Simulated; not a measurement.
A set of 12 reactions (ligand exchange), with CCSD(T)/CBS values in kJ/mol:

```csv
reaction,ΔE
`[CH3][Ga]([CH3])[OH]` + NH₃ → `[CH3][Ga]([NH2])[OH]` + CH₄,-54.9
`CB(N)O[SiH3]` + HCl → `CB(Cl)O[SiH3]` + NH₃,12.7
`[F][Ti]([F])([F])[SH]` + HBr → `[F][Ti]([F])([F])[Br]` + H₂S,-57.5
`[CH3][Sn]([F])([F])[Br]` + H₂S → `[CH3][Sn]([F])([F])[SH]` + HBr,39.5
`[OH][Al]([SH])[O][SiH3]` + `[OH][In]([Cl])[O][SiH3]` → `[SiH3][O][In]([Cl])[O][SiH3]` + `[OH][Al]([OH])[SH]`,9.9
`BNBNC` + H₂S → `CNBS` + `BN`,-3.9
`C[Si](O)([SiH3])Cl` + `C[SiH](N)O` → `C[SiH](N)O[SiH3]` + `C[SiH](O)Cl`,-111.6
`[SiH3][AlH][GeH3]` + `SS` → `S[S][GeH3]` + `[AlH2][SiH3]`,-12.0
`F[SiH2][O][ZnH]` + `BNC` → `B[N](C)[ZnH]` + `O[SiH2]F`,65.1
`C[Si](O)([SiH3])Cl` + NH₃ → `C[Si](N)(O)[SiH3]` + HCl,51.8
`[F][AlH][S][SiH3]` + `CO[SiH](N)O` → `CO[SiH](N)O[SiH3]` + `[F][AlH][SH]`,-45.4
`CO[Si@@H](N)[Si@@H](N)OC` + H–F → `CO[Si@@H](N)[Si@H](N)F` + CH₃OH,-51.8
```

Isolated molecules relaxed with PBE0-D4/def2-TZVP; ΔE leaves out vibrations. CCSD(T)/CBS is the MP2 limit (def2-TZVPP, def2-QZVPP) plus CCSD(T) − MP2 in def2-TZVPP, frozen cores. This one scheme is used for every species. Functionals use def2-TZVPP. def2 core potentials past Kr. For Br, Ga, Ge, In, Sn, Ti outer-core shells are correlated without core-valence functions, which leaves a few kJ/mol of doubt a bond. Scalar relativity is left out up to krypton. Each species was taken in one conformer, which may not be the lowest.

**Question.** Give the mean, mean absolute and largest difference (level minus CCSD(T)/CBS, kJ/mol) for: PBE-D4, B2PLYP, PBE, HF/def2-TZVPP, MP2/def2-TZVPP, SCS-MP2/def2-TZVPP, CCSD/def2-TZVPP, CCSD(T)/def2-TZVPP, HF/def2-QZVPP, MP2/def2-QZVPP, SCS-MP2/def2-QZVPP, HF/CBS(def2), MP2/CBS(def2), CCSD/CBS(def2). (Best estimate.)

**Answer.** The program gave:
| level | mean | mean absolute | largest |
| --- | --- | --- | --- |
| PBE-D4 | 3.2 | 7.1 | 26.8 |
| B2PLYP | -1.7 | 2.7 | -6.4 |
| PBE | 2.9 | 7.9 | 25.7 |
| HF/def2-TZVPP | -4.3 | 10.8 | -29.1 |
| MP2/def2-TZVPP | -2.5 | 3.3 | -8.1 |
| SCS-MP2/def2-TZVPP | -3.2 | 3.2 | -12.4 |
| CCSD/def2-TZVPP | -1.0 | 2.3 | -6.6 |
| CCSD(T)/def2-TZVPP | -0.8 | 1.8 | -4.1 |
| HF/def2-QZVPP | -4.6 | 11.7 | -31.8 |
| MP2/def2-QZVPP | -2.1 | 3.1 | -8.0 |
| SCS-MP2/def2-QZVPP | -2.8 | 3.3 | -12.8 |
| HF/CBS(def2) | -4.6 | 11.8 | -32.2 |
| MP2/CBS(def2) | -1.7 | 3.2 | -8.0 |
| CCSD/CBS(def2) | -0.3 | 1.9 | 4.0 |

The largest T1 diagnostic in the set is 0.025, for `[F][Ti]([F])([F])[SH]` (customary mark 0.02).

CCSD(T)/CBS is a level of theory with its own doubt, and the functionals carry their triple-zeta basis error, so these figures describe this set and don't rank the functionals.

Wall-clock times of runs on species here (2 to 20 atoms): PBE-D4/def2-TZVPP single point (41 runs), 0.2 to 17 s each on 2 to 4 threads, plus one NVIDIA H100 GPU for 5 of the runs; CCSD(T)/def2-QZVPP single point (12 runs), 0.75 s to 4.3 min each on 2 threads, plus one NVIDIA H100 GPU for 2 of the runs; PBE0-D4/def2-TZVP relaxation (41 runs), 0.6 s to 3.7 min each on 2 to 4 threads, plus one NVIDIA H100 GPU for 6 of the runs; PBE0-D4/def2-TZVP vibrational analysis (34 runs), 1.2 s to 7.1 min each on 2 to 4 threads, plus one NVIDIA H100 GPU for one of the runs. They ran on various AMD EPYC, Arm Neoverse and Intel Xeon processors (where recorded). Some hosts and some GPUs were shared with other jobs. The program was a development build.
